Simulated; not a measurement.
The gradient vanishes at this geometry of [C3H9OSi]+.

```xyz
14

C      2.3053    -0.7302     0.2533
O      0.9471    -0.3541     0.3885
Si    -0.2158     0.1942    -0.6886
C     -0.8192     1.8535     0.1277
C     -1.6808    -1.0577    -0.4234
H      2.6706    -0.6429    -0.7772
H      2.4036    -1.7654     0.6309
H      2.8957    -0.1018     0.9464
H     -1.6895     2.1530    -0.4731
H     -1.0802     1.6611     1.1760
H      0.0170     2.5585     0.0283
H     -1.9053    -1.1224     0.6488
H     -1.3360    -2.0151    -0.8363
H     -2.5125    -0.6307    -1.0013
```
Charge +1, spin multiplicity 3.

**Question.** Is this stationary point a minimum or a saddle point for PBE/def2-TZVP, unrestricted as run? Give the evidence from the Hessian.

**Answer.** Minimum. Modes (cm⁻¹): 81, 98, 119, 138, 158, 166, 239, 277, 501, 506, 598, 682, 685, 700, 757, 974, 1052, 1111, 1121, 1169, 1340, 1348, 1353, 1354, 1362, 1370, 1432, 2914, 2959, 2972, 2974, 3074, 3088, 3091, 3101, 3102. At this level the state lies 3.03 eV above the end found at multiplicity 1. At this point <S²> = 2.00.
